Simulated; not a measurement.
A set of 12 reactions (group exchange), with CCSD(T)/CBS values in kJ/mol:

| reaction | ΔE |
| --- | --- |
| `F[SiH](F)O[SiH2]Cl` + `C=C` → `C=C[SiH2]O[SiH](F)F` + HCl | 97.4 |
| `CC[CH2][GeH3]` + `N[SiH](S)Cl` → `N[SiH](Cl)[GeH3]` + `CCCS` | 85.4 |
| `[CH3][In]([NH2])[SH]` + `O[SiH3]` → `[CH3][In]([SH])[SiH2]O` + NH₃ | -9.9 |
| `[SiH3][InH][SeH]` + `CO[SiH](F)Cl` → `CO[Si](F)(Cl)[SeH]` + `[SiH3][InH2]` | 78.5 |
| `C#[C][Ge]([CH3])([F])[F]` + `C#C` → `C#[C][Ge]([F])([F])[C]#C` + CH₄ | -10.8 |
| `C[BH][SnH2][AlH2]` + `[GaH3]` → `C[BH][SnH2][GaH2]` + `[AlH3]` | -13.4 |
| `[CH3][AlH][SiH](F)[SiH3]` + `C=CC=S` → `C=CC([SiH3])=S` + `[CH3][AlH][SiH2]F` | 19.1 |
| `[CH3][AlH][SiH](F)[SiH3]` + `COC` → `CO[CH2][AlH][CH3]` + `F[SiH2][SiH3]` | 24.2 |
| `C#[C][SnH2][O]C` + CH₄ → `C#[C][SnH2][CH3]` + CH₃OH | 37.3 |
| `[SiH3][InH][SeH]` + `C=[CH][GeH3]` → `C=[C]([GeH3])[SeH]` + `[SiH3][InH2]` | 165.5 |
| `C[SiH2][AlH][GaH2]` + `COC` → `CO[CH2][AlH][GaH2]` + `C[SiH3]` | -3.6 |
| `CN(C)BO` + SiH₄ → `CN(C)B[SiH3]` + H₂O | 124.5 |

Calculated with an electronic-structure code (gas phase, PBE0-D4/def2-TZVP geometries, no zero-point term in ΔE). CCSD(T)/CBS is the MP2 limit (def2-TZVPP, def2-QZVPP) plus CCSD(T) − MP2 in def2-TZVPP, frozen cores. This one scheme is used for every species. Functionals use def2-TZVPP. B3LYP here is the variant with VWN-RPA as its local correlation; programs differ in this. def2 core potentials past Kr. For Ga, Ge, In, Se, Sn outer-core shells are correlated without core-valence functions, which leaves a few kJ/mol of doubt a bond. Scalar relativity is left out up to krypton. Each species was taken in one conformer, which may not be the lowest. Close contacts that the SMILES don't draw, and that count in the energies: Ga···O 2.22 Å in `CO[CH2][AlH][GaH2]`.

Task: Give the mean, mean absolute and largest difference (level minus CCSD(T)/CBS, kJ/mol) for: PBE-D4, r2SCAN-D4, B3LYP-D4, ωB97X-V, ωB97M-V, B2PLYP, PBE, PBE0, HF/def2-TZVPP, SCS-MP2/def2-TZVPP, CCSD/def2-TZVPP, HF/def2-QZVPP, HF/CBS(def2), CCSD/CBS(def2). (Best estimate.)

Result: The calculation gave: 
```
             level  mean  mean absolute  largest
            PBE-D4  -2.0            9.1    -19.9
         r2SCAN-D4   0.5            4.9    -10.8
          B3LYP-D4  -0.8            4.4     -9.0
           ωB97X-V  -0.4            3.4      8.5
           ωB97M-V  -2.1            4.4     11.1
            B2PLYP   1.6            3.1     13.6
               PBE   0.4            8.5     19.5
              PBE0   1.4            7.4     17.9
     HF/def2-TZVPP   8.7            9.8     35.2
SCS-MP2/def2-TZVPP  -0.9            5.1     11.9
   CCSD/def2-TZVPP  -0.2            2.6      8.3
     HF/def2-QZVPP   9.0           10.0     35.2
      HF/CBS(def2)   9.0           10.0     35.2
    CCSD/CBS(def2)   1.3            1.6      4.1
```

The largest T1 diagnostic in the set is 0.017, for `C=CC([SiH3])=S` (customary mark 0.02).

CCSD(T)/CBS is a level of theory with its own doubt, and the functionals carry their triple-zeta basis error, so these figures describe this set and don't rank the functionals.

Wall-clock times of runs on species here (2 to 15 atoms): PBE-D4/def2-TZVPP single point (43 runs), 0.25 to 12 s each on 2 to 4 threads, plus one NVIDIA H100 GPU for 5 of the runs; r2SCAN-D4/def2-TZVPP single point (43 runs), 0.45 to 15 s each on 2 to 4 threads, plus one NVIDIA H100 GPU for 5 of the runs; B97M-V/def2-TZVPP single point (36 runs), 0.55 to 13 s each on 2 to 4 threads, plus one NVIDIA H100 GPU for 2 of the runs; CCSD(T)/def2-QZVPP single point (10 runs), 0.95 to 87 s each on 2 threads, plus one NVIDIA H100 GPU for one of the runs; MP2/def2-QZVPP single point (32 runs), 4.3 to 32 s each on 2 to 4 threads, plus one NVIDIA H100 GPU for 5 of the runs; PBE0-D4/def2-TZVP vibrational analysis (36 runs), 0.8 s to 3.9 min each on 2 to 4 threads, plus one NVIDIA H100 GPU for 2 of the runs. They ran on various AMD EPYC, Arm Neoverse and Intel Xeon processors (where recorded). Some hosts and some GPUs were shared, and the program was a development build.
